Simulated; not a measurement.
All-electron atom: Ac V in [Xe] 4f14 5d10 6s1 6p5 7p1 (not the ground configuration). Calculated with a radial shooting solver on a logarithmic mesh with Libxc functionals: Dirac Kohn-Sham, PBEsol, spin-unpolarised, spherical densities, point nucleus; open shells fill j = l - 1/2 first.

X-ray form factor f0, the Fourier transform of the density (f0(0) = 85):

sin(theta)/lambda (1/angstrom),f0 (electrons)
0.05,84.000
0.1,81.382
0.15,77.895
0.2,74.097
0.25,70.251
0.3,66.498
0.4,59.612
0.5,53.681
0.6,48.545
0.8,40.203
1,33.900
1.25,27.801
1.5,23.020
2,16.898

The run behind this took 0.27 s of wall time on one thread (processor not recorded).
